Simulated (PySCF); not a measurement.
PySCF input (TPSS/def2-TZVPD):

```python
from pyscf import gto, scf, dft

mol = gto.M(
    atom='''
    Mg   -0.00000000   -0.00000000   -1.30205059
    Cl    0.00000000    0.00000000    0.91909453
    ''',
    basis='def2-tzvpd',
    charge=0,
    spin=1,
    symmetry='C2v',
    verbose=4,
)

mf = dft.UKS(mol, xc='tpss').density_fit(auxbasis='def2-universal-jkfit')
mf.grids.level = 3
mf.conv_tol = 1e-9
mf.max_cycle = 100
mf.max_memory = 1500
mf.kernel()
if not mf.converged:
    mf = mf.newton()
    mf.kernel(mf.make_rdm1())
mf.analyze()
```

Output:

```
PySCF version 2.14.0

[INPUT] verbose = 4
[INPUT] num. atoms = 2
[INPUT] num. electrons = 29
[INPUT] charge = 0
[INPUT] spin (= nelec alpha-beta = 2S) = 1
[INPUT] symmetry C2v subgroup None
[INPUT] Mole.unit = angstrom
[INPUT] Symbol           X                Y                Z      unit          X                Y                Z       unit  Magmom
[INPUT]  1 Mg     0.000000000000   0.000000000000  -1.302050590000 AA    0.000000000000   0.000000000000  -2.460519015428 Bohr   0.0
[INPUT]  2 Cl     0.000000000000   0.000000000000   0.919094530000 AA    0.000000000000   0.000000000000   1.736836944286 Bohr   0.0

nuclear repulsion = 48.6020251696476
point group symmetry = Coov, use subgroup C2v
symmetry origin: [ 0.00000000e+00  0.00000000e+00 -4.56140786e-09]
symmetry axis x: [1. 0. 0.]
symmetry axis y: [0. 1. 0.]
symmetry axis z: [0. 0. 1.]
num. orbitals of irrep A1 = 36
num. orbitals of irrep A2 = 7
num. orbitals of irrep B1 = 19
num. orbitals of irrep B2 = 19
number of shells = 29
number of NR pGTOs = 128
number of NR cGTOs = 81
basis = def2-tzvpd
ecp = {}

******** <class 'pyscf.df.df_jk.DFSymAdaptedUKS'> ********
method = DFSymAdaptedUKS
initial guess = minao
damping factor = 0
level_shift factor = 0
DIIS = <class 'pyscf.scf.diis.CDIIS'>
diis_start_cycle = 1
diis_space = 8
diis_damp = 0
SCF conv_tol = 1e-09
SCF conv_tol_grad = None
SCF max_cycles = 100
direct_scf = False
number electrons alpha = 15  beta = 14
XC library pyscf.dft.libxc version 7.1.2
    S. Lehtola, C. Steigemann, M. J. T. Oliveira, and M. A. L. Marques,  SoftwareX 7, 1–5 (2018)
XC functionals = tpss
    J. Tao, J. P. Perdew, V. N. Staroverov, and G. E. Scuseria,  Phys. Rev. Lett. 91, 146401 (2003)
    J. P. Perdew, J. Tao, V. N. Staroverov, and G. E. Scuseria,  J. Chem. Phys. 120, 6898 (2004)
    J. Tao, J. P. Perdew, V. N. Staroverov, and G. E. Scuseria,  Phys. Rev. Lett. 91, 146401 (2003)
    J. P. Perdew, J. Tao, V. N. Staroverov, and G. E. Scuseria,  J. Chem. Phys. 120, 6898 (2004)
radial grids:
    Treutler-Ahlrichs [JCP 102, 346 (1995); DOI:10.1063/1.469408] (M4) radial grids

becke partition: Becke, JCP 88, 2547 (1988); DOI:10.1063/1.454033
pruning grids: <function nwchem_prune>
grids dens level: 3
symmetrized grids: C2v
atomic radii adjust function: <function treutler_atomic_radii_adjust>
small_rho_cutoff = 0
Freeze 0 electrons in irreps []
[...]
beta  HOMO (B1) = -0.261674355624667  LUMO (A1) = -0.162444453386112
  HOMO = -0.183368669933  LUMO = -0.162444453386  gap/eV = 0.56938
Extra cycle  E= -660.375855045158  delta_E= -4.09e-12  |g|= 3.82e-06  |ddm|= 1.09e-05
converged SCF energy = -660.375855045158  <S^2> = 0.75043522  2S+1 = 2.0004352
**** SCF Summaries ****
Total Energy =                        -660.375855045158119
Nuclear Repulsion Energy =              48.602025169647632
One-electron Energy =                -1012.456901630362836
Two-electron Energy =                  303.479021415557042
Two-electron Coulomb Energy =          348.285278099599338
DFT Exchange-Correlation Energy =      -44.806256684042317
HOMO-LUMO gap [eV] =                     0.569376933617155
Wave-function symmetry = A1
alpha occupancy for each irrep:     A1   A2   B1   B2
                                     9    0    3    3
beta  occupancy for each irrep:     A1   A2   B1   B2
                                     8    0    3    3
**** MO energy ****
alpha MO #1 (A1 #1), energy= -100.941508455946 occ= 1
alpha MO #2 (A1 #2), energy= -46.4917353128975 occ= 1
alpha MO #3 (A1 #3), energy= -9.19276172399481 occ= 1
alpha MO #4 (A1 #4), energy= -6.96754945636982 occ= 1
alpha MO #5 (B1 #1), energy= -6.96445874985392 occ= 1
alpha MO #6 (B2 #1), energy= -6.96445874985392 occ= 1
alpha MO #7 (A1 #5), energy= -3.01920743440436 occ= 1
alpha MO #8 (B1 #2), energy= -1.78077669942769 occ= 1
alpha MO #9 (B2 #2), energy= -1.78077669942769 occ= 1
alpha MO #10 (A1 #6), energy= -1.77719899248206 occ= 1
alpha MO #11 (A1 #7), energy= -0.708109072874038 occ= 1
alpha MO #12 (A1 #8), energy= -0.308127377383816 occ= 1
alpha MO #13 (B1 #3), energy= -0.262785025491906 occ= 1
alpha MO #14 (B2 #3), energy= -0.262785025491912 occ= 1
alpha MO #15 (A1 #9), energy= -0.183368669932769 occ= 1
alpha MO #16 (B1 #4), energy= -0.0626384717163635 occ= 0
alpha MO #17 (B2 #4), energy= -0.0626384717163635 occ= 0
alpha MO #18 (A1 #10), energy= -0.0133121278537587 occ= 0
alpha MO #19 (A1 #11), energy= 0.025885077131715 occ= 0
alpha MO #20 (B1 #5), energy= 0.0387325161886203 occ= 0
alpha MO #21 (B2 #5), energy= 0.0387325161886238 occ= 0
alpha MO #22 (A1 #12), energy= 0.0534859984246838 occ= 0
alpha MO #23 (B1 #6), energy= 0.0725118332229311 occ= 0
alpha MO #24 (B2 #6), energy= 0.0725118332229311 occ= 0
alpha MO #25 (A1 #13), energy= 0.0768655737136423 occ= 0
alpha MO #26 (A2 #1), energy= 0.0768660725633834 occ= 0
alpha MO #27 (A1 #14), energy= 0.0904520250624987 occ= 0
alpha MO #28 (B1 #7), energy= 0.121601533734914 occ= 0
alpha MO #29 (B2 #7), energy= 0.121601533734911 occ= 0
alpha MO #30 (A1 #15), energy= 0.172626833557249 occ= 0
alpha MO #31 (A1 #16), energy= 0.20807228489063 occ= 0
alpha MO #32 (A2 #2), energy= 0.208072764972659 occ= 0
alpha MO #33 (A1 #17), energy= 0.227653227360242 occ= 0
alpha MO #34 (A1 #18), energy= 0.242571159073979 occ= 0
alpha MO #35 (B1 #8), energy= 0.251671804291639 occ= 0
alpha MO #36 (B2 #8), energy= 0.251671804291639 occ= 0
alpha MO #37 (B1 #9), energy= 0.333764894270965 occ= 0
alpha MO #38 (B2 #9), energy= 0.333764894270976 occ= 0
alpha MO #39 (A1 #19), energy= 0.377834791540756 occ= 0
alpha MO #40 (B1 #10), energy= 0.489926339941515 occ= 0
alpha MO #41 (B2 #10), energy= 0.489926339941515 occ= 0
alpha MO #42 (A1 #20), energy= 0.531327252635396 occ= 0
alpha MO #43 (A1 #21), energy= 0.548897208091914 occ= 0
alpha MO #44 (A2 #3), energy= 0.548901378509713 occ= 0
alpha MO #45 (B1 #11), energy= 0.585280392790891 occ= 0
alpha MO #46 (B2 #11), energy= 0.585280392790889 occ= 0
alpha MO #47 (A1 #22), energy= 0.601113901600645 occ= 0
alpha MO #48 (A2 #4), energy= 0.601117914150794 occ= 0
alpha MO #49 (A1 #23), energy= 0.684168222977835 occ= 0
alpha MO #50 (B1 #12), energy= 0.688645209192831 occ= 0
alpha MO #51 (B2 #12), energy= 0.688645209192828 occ= 0
alpha MO #52 (A1 #24), energy= 0.830651494667258 occ= 0
alpha MO #53 (A1 #25), energy= 1.11115588191458 occ= 0
alpha MO #54 (B1 #13), energy= 1.77393917348256 occ= 0
alpha MO #55 (B2 #13), energy= 1.77393917348257 occ= 0
alpha MO #56 (A1 #26), energy= 1.89205637871063 occ= 0
alpha MO #57 (A1 #27), energy= 1.9036952463021 occ= 0
alpha MO #58 (A2 #5), energy= 1.90374093215172 occ= 0
alpha MO #59 (B1 #14), energy= 1.95558999403982 occ= 0
alpha MO #60 (B2 #14), energy= 1.95558999403982 occ= 0
alpha MO #61 (A1 #28), energy= 2.00123570488762 occ= 0
alpha MO #62 (A1 #29), energy= 2.08541002300369 occ= 0
alpha MO #63 (A2 #6), energy= 2.08541264966293 occ= 0
alpha MO #64 (B1 #15), energy= 2.09417590574342 occ= 0
alpha MO #65 (B2 #15), energy= 2.09417590574343 occ= 0
alpha MO #66 (B1 #16), energy= 2.15376632854616 occ= 0
alpha MO #67 (B2 #16), energy= 2.15376632854616 occ= 0
alpha MO #68 (B1 #17), energy= 2.34891775556291 occ= 0
alpha MO #69 (B2 #17), energy= 2.34891775556292 occ= 0
alpha MO #70 (A1 #30), energy= 2.41421572778268 occ= 0
alpha MO #71 (A1 #31), energy= 2.4848084119764 occ= 0
alpha MO #72 (A1 #32), energy= 4.55104437363761 occ= 0
alpha MO #73 (A1 #33), energy= 6.33163487634835 occ= 0
alpha MO #74 (A2 #7), energy= 6.33163674920207 occ= 0
alpha MO #75 (B1 #18), energy= 6.35314680744929 occ= 0
alpha MO #76 (B2 #18), energy= 6.35314680744926 occ= 0
alpha MO #77 (A1 #34), energy= 6.436495144063 occ= 0
alpha MO #78 (B1 #19), energy= 10.7206649371092 occ= 0
alpha MO #79 (B2 #19), energy= 10.7206649371092 occ= 0
alpha MO #80 (A1 #35), energy= 10.8330609308285 occ= 0
alpha MO #81 (A1 #36), energy= 24.8338849994971 occ= 0
beta  MO #1 (A1 #1), energy= -100.94086291365 occ= 1
beta  MO #2 (A1 #2), energy= -46.4897375853293 occ= 1
beta  MO #3 (A1 #3), energy= -9.19223852541336 occ= 1
beta  MO #4 (A1 #4), energy= -6.96584402178781 occ= 1
beta  MO #5 (B1 #1), energy= -6.96414806255545 occ= 1
beta  MO #6 (B2 #1), energy= -6.96414806255545 occ= 1
beta  MO #7 (A1 #5), energy= -3.01565311572482 occ= 1
beta  MO #8 (B1 #2), energy= -1.77754444080476 occ= 1
beta  MO #9 (B2 #2), energy= -1.77754444080476 occ= 1
beta  MO #10 (A1 #6), energy= -1.77283042919919 occ= 1
beta  MO #11 (A1 #7), energy= -0.704626206549342 occ= 1
beta  MO #12 (A1 #8), energy= -0.301079607919839 occ= 1
beta  MO #13 (B1 #3), energy= -0.261674355624667 occ= 1
beta  MO #14 (B2 #3), energy= -0.261674355624672 occ= 1
beta  MO #15 (A1 #9), energy= -0.162444453386112 occ= 0
beta  MO #16 (B1 #4), energy= -0.0437101477319537 occ= 0
beta  MO #17 (B2 #4), energy= -0.0437101477319519 occ= 0
beta  MO #18 (A1 #10), energy= -0.00592079979258031 occ= 0
beta  MO #19 (A1 #11), energy= 0.0442199838022769 occ= 0
beta  MO #20 (B1 #5), energy= 0.0525527902340368 occ= 0
beta  MO #21 (B2 #5), energy= 0.0525527902340386 occ= 0
[...]
```
